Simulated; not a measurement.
Family: cubic cages (RGeO1.5)8. All species are isolated molecules in the gas phase. Each species was relaxed from one start; no search for lower structures was made at this level. Multiplicities of some members were assumed. All members: neutral, multiplicity 1. Level: PBE0-D3(BJ)/def2-SVP // PBE-D3(BJ)/def2-SVP.  The removal energy is E(N − 1 electrons) − E(N electrons) at the parent's geometry; ε(HOMO) is measured against the vacuum level.

| species | −ε(HOMO) (eV) | vertical ionisation energy (Delta-SCF) (eV) |
|---|---|---|
| (NH2GeO1.5)8 cube | 7.61 | 8.74 |
| (SiH3GeO1.5)8 cube | 8.04 | 9.01 |
| (CH3GeO1.5)8 cube | 8.10 | withheld |
| (HGeO1.5)8 cube | 8.73 | 10.06 |
| (OHGeO1.5)8 cube | 9.31 | 10.56 |
| (FGeO1.5)8 cube | 10.71 | 12.10 |

Question: Fit vertical ionisation energy (Delta-SCF) = a + b·x to the 5 complete rows by least squares, with x = −ε(HOMO) in eV. Give a, b and the rms residual, and predict the withheld value.

Answer: Means of the 5 rows: x̄ = 8.88, ȳ = 10.094 eV. Σ(x − x̄)² = 5.8748 and Σ(x − x̄)(y − ȳ) = 6.5066, so b = 1.108 and a = ȳ − b·x̄ = 0.255 eV. The rms residual is 0.094 eV. At x = 8.1 the line gives 9.23 eV. The run for (CH3GeO1.5)8 cube gave 9.29 eV, so the line is off by 0.06 eV, within twice the rms residual.

Codes: unnamed code.
